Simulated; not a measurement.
## Redistribution: C3H7I + C2H4FI → C3H6I2 + C2H5F

Species: C3H7I (2-iodopropane) `CC(C)I`, singlet; C2H4FI `CC(F)I`, singlet; C3H6I2 (1,2-diiodopropane) `CC(I)CI`, singlet; C2H5F `CCF`, singlet. The partners trade H for I; both sit on C, so the bond types are kept.

Shapes, held fixed at every level: PBE0-D4/def2-TZVP. Flexible molecules stand in one conformer, not always the lowest. Programs: an electronic-structure code. The zero-point and thermal change to 298 K, harmonic and unscaled (PBE0-D4/def2-TZVP), is +2.0 kJ/mol.

(1) Estimate ΔH(298 K) of this reaction.

## Answers

(1) The highest level, CCSD(T)/def2-TZVPP, gives ΔH(298 K) = -4.4 kJ/mol; the levels span -5.0 to +0.4. They disagree on the sign: 1 of 7 are positive. The column of differences is taken from that level and isn't an error. No measured value is set beside it here. For atoms past krypton def2 sets carry core potentials with scalar relativity. Outer-core shells of I are correlated, in sets that cover them unevenly.

```
              level                    kind  ΔH(298 K) (kJ/mol)  less CCSD(T)/def2-TZVPP
        HF/def2-SVP            Hartree–Fock                -5.0                     -0.6
B3LYP-D4/def2-TZVPP           global hybrid                -2.1                     +2.3
BHLYP-D4/def2-TZVPP           global hybrid                -4.6                     -0.2
 PBE0-D4/def2-TZVPP           global hybrid                -0.9                     +3.5
 wB97M-V/def2-TZVPP  range-separated hybrid                +0.4                     +4.8
  B2PLYP/def2-TZVPP           double hybrid                -1.7                     +2.7
 CCSD(T)/def2-TZVPP   coupled cluster or CI                -4.4                      0.0
```

Run times: 32 timed runs behind this (inputs of 8 to 11 atoms) needed 0.85 s to 3.1 min of wall time each (median 6.5 s), on 2 to 4 threads of AMD EPYC 7R13 or Arm Neoverse V2 (where recorded), plus one NVIDIA H100 GPU for 8 of the runs. Some hosts and some GPUs were shared, and the program was a development build.
